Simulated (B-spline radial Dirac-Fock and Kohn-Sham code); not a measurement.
# X-ray scattering factor of Ac²⁴⁺

System: Ac²⁴⁺, [Kr] 4d10 4f14 5s2 5p3.

The run's input, task.json:

```json
{"items": [{
  "Z": 89,
  "q": 24,
  "cfg": [[1, 0, 2], [2, 0, 2], [2, 1, 6], [3, 0, 2], [3, 1, 6], [3, 2, 10], [4, 0, 2], [4, 1, 6], [4, 2, 10], [4, 3, 14], [5, 0, 2], [5, 1, 3]],
  "A": 227,
  "rrms": 5.6697,
  "do": ["scatter"],
  "s": [0.0, 0.05, 0.1, 0.15, 0.2, 0.25, 0.3, 0.35, 0.4, 0.45, 0.5, 0.6, 0.7, 0.8, 0.9, 1.0, 1.1, 1.2, 1.4, 1.6, 1.8, 2.0, 2.5, 3.0, 3.5, 4.0, 5.0, 6.0],
  "pz": [0, 0.1, 0.14, 0.21, 0.3, 0.44, 0.64, 0.93, 1.3, 2.0, 2.8, 4.1, 5.9, 8.6, 12.0, 18.0, 26.0, 38.0, 55.0, 80.0, 120.0],
  "hv_scatter": [1000, 5000, 8047.8, 10000, 20000, 30000, 50000, 500000]
}]}
```

Launch: `python xray_run.py task.json out`

Method: Dirac-Fock orbitals of the configuration average with a finite nucleus. Computed with a radial finite-basis atomic code. f₀ is the Fourier transform of the spherical electron density, S the Waller-Hartree incoherent function, and s = sin θ/λ.

```csv
s (Å⁻¹),f₀,S
0,65.000,0.000
0.05,64.850,0.132
0.1,64.404,0.521
0.15,63.673,1.147
0.2,62.677,1.977
0.25,61.441,2.972
0.3,59.994,4.093
0.35,58.369,5.300
0.4,56.602,6.557
0.45,54.725,7.837
0.5,52.774,9.119
0.6,48.770,11.635
0.7,44.796,14.041
0.8,41.001,16.321
0.9,37.474,18.472
1,34.258,20.500
1.1,31.361,22.411
1.2,28.776,24.215
1.4,24.468,27.542
1.6,21.164,30.567
1.8,18.683,33.364
2,16.840,35.975
2.5,13.868,41.632
3,11.757,45.899
3.5,9.842,49.005
4,8.176,51.357
5,5.971,54.786
6,4.913,57.171
```

f₀ starts at the number of electrons, 65, and has fallen to half at s ≈ 1.06 Å⁻¹. The sum of ⟨r²⟩ over the electrons is 8.163 bohr².
